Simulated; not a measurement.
Reactions of CH₅FGeOSi (`F[Si]1([GeH3])CO1`).

Computed with an electronic-structure code on PBE0-D4/def2-TZVP structures; ΔE is electronic, products minus reactants. CCSD(T)/CBS is the MP2 limit (def2-TZVPP, def2-QZVPP) plus CCSD(T) − MP2 in def2-TZVPP, frozen cores. def2 core potentials past Kr. For Ge, Se, Te outer-core shells are correlated without core-valence functions, which leaves a few kJ/mol of doubt a bond. Scalar relativity is left out up to krypton. Each species was taken in one conformer, which may not be the lowest.

**Question.** Order these by ΔE at CCSD(T)/CBS, lowest first. (Estimate.)
A. `F[Si]1([GeH3])CO1` + `N=CBO` → `OB/C=[N]/[GeH3]` + `F[SiH]1CO1`
B. `F[Si]1([GeH3])CO1` + `N=C([SiH3])[SeH]` → `N=[C]([SiH3])[GeH3]` + `F[Si]1([SeH])CO1`
C. `F[Si]1([GeH3])CO1` + `C=C(Cl)[TeH]` → `C=[C]([GeH3])[TeH]` + `F[Si]1(Cl)CO1`
D. `F[Si]1([GeH3])CO1` + `O[Si](F)(Cl)Cl` → `F[Si](Cl)(Cl)[O][GeH3]` + `F[SiH]1CO1`
E. `F[Si]1([GeH3])CO1` + `CC(=O)O` → `CC(=O)[O][GeH3]` + `F[SiH]1CO1`
F. `F[Si]1([GeH3])CO1` + `CO[SiH](C)C` → `CO[Si]1(F)CO1` + `C[SiH](C)[GeH3]`
G. `F[Si]1([GeH3])CO1` + `CO[SiH2]Cl` → `F[Si]1(Cl)CO1` + `CO[SiH2][GeH3]`

**Answer.** C (-135.1 kJ/mol), B (-47.5 kJ/mol), D (-27.5 kJ/mol), E (-15.2 kJ/mol), F (-7.1 kJ/mol), G (+24.5 kJ/mol), A (+32.5 kJ/mol).

Largest T1 diagnostic: 0.015, for `CC(=O)O`.

Wall times of runs on species here: PBE0-D4/def2-TZVP vibrational analysis (11 runs), 34 s to 3.8 min each. They ran on 2 to 4 threads of various Arm Neoverse and Intel Xeon processors (where recorded), plus one NVIDIA H100 GPU for one of the runs. Some shared hosts and GPUs; development build.
